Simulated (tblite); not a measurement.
Compound: C5H16BNSi.
Structure used (GFN2-xTB), in Å, numbered top down from 1:
```xyz
24
C5H16BNSi angstrom
C     -3.7717    0.5325   -0.6133
Si    -2.1800   -0.3869   -1.1223
B     -0.6855   -0.1404    0.1390
C     -0.9535    0.0132    1.7026
N      0.6047   -0.1554   -0.3639
C      1.8876   -0.0606    0.3099
C      2.5875    1.2474   -0.0660
C      2.7568   -1.2645   -0.0563
H     -4.5673    0.3857   -1.3367
H     -3.6018    1.6022   -0.5242
H     -4.1329    0.1767    0.3476
H     -1.8814    0.0585   -2.5067
H     -2.5872   -1.7991   -1.3108
H     -1.1064   -0.9700    2.1498
H     -0.1531    0.4949    2.2614
H     -1.8634    0.5792    1.8964
H      0.7422   -0.2438   -1.3624
H      1.7045   -0.0727    1.3872
H      3.5327    1.3377    0.4631
H      2.7846    1.2769   -1.1362
H      1.9587    2.0959    0.1930
H      2.2462   -2.1892    0.2022
H      2.9650   -1.2704   -1.1250
H      3.7022   -1.2280    0.4792
```

Level: GFN2-xTB in tblite, geometry and Hessian alike; calculated harmonic values, unscaled, isolated species. This tight-binding method is rough: wavenumbers can miss measured ones by several per cent, in bad cases by 10 to 20. Modes of hydrogen on silicon can be 10 to 20 % off. One conformer, not necessarily the lowest. The optimisation stopped once no atom felt more than 0.01 eV/Å.

Lowest wavenumbers of the output (negative numbers stand for imaginary wavenumbers):
```
mode    cm-1
  1     -44.5
  2      11.7
  3      29.4
  4      75.8
  5     104.0
  6     135.1
  7     172.6
  8     197.1
  9     221.6
 10     239.0
 11     287.4
 12     343.8
 13     365.1
 14     431.6
 15     448.1
```

Question: Is this structure a minimum?

Answer: Not by this Hessian. 1 mode is imaginary beyond 20i (44i cm⁻¹), so at this level the point lies at or near a first-order saddle. The curvature is small, so loose convergence or finite differences may be the whole cause.

Question: Which atoms move in the imaginary mode?

Answer: 44i: H14 (methyl hydrogen) 41 %, H15 (methyl hydrogen) 27 %, H16 (methyl hydrogen) 24 %. These are shares of the mass-weighted motion.

Question: What is the remedy?

Answer: Step along that mode in both directions, optimise again with tighter thresholds and repeat the frequencies. The zero-point energy of this point (127.6 kcal/mol) counts the 65 real modes alone, and thermal corrections from it aren't those of a minimum.

Cost: a run of the GFN2-xTB harmonic vibrations calculation behind this (24 atoms in its input) took 1.8 s (wall time) on one thread of Arm Neoverse N1, with a peak memory of 0.18 GiB. The host was shared with other jobs, which can slow a run.
